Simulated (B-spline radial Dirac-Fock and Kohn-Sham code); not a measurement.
These are calculated numbers from a radial atomic solver; the model is relaxed Dirac-Fock hole states (ΔSCF) with Breit and QED corrections and a finite nucleus. Correlation and solid-state effects are left out.

Question: Identify the element and charge state from the binding energies below (tabulated ground configuration; the least bound level is included).

| level | binding energy (eV) |
| --- | --- |
| K | 170003.2 |
| L2 | 36976.7 |
| L3 | 29072.1 |
| M1 | 13622.0 |
| M4 | 10540.0 |
| M5 | 10175.7 |
| N2,3 | 6008.1 |

Answer: Sg⁷⁴⁺: Z = 106 with 32 electrons, [Ar] 3d10 4s2 4p2. The hydrogen-like estimate √(E/Ry) = 111.8 for the K level lies 5.8 above Z (screening lowers it, relativity raises it); the outermost level, at 6008.1 eV, fixes the charge.
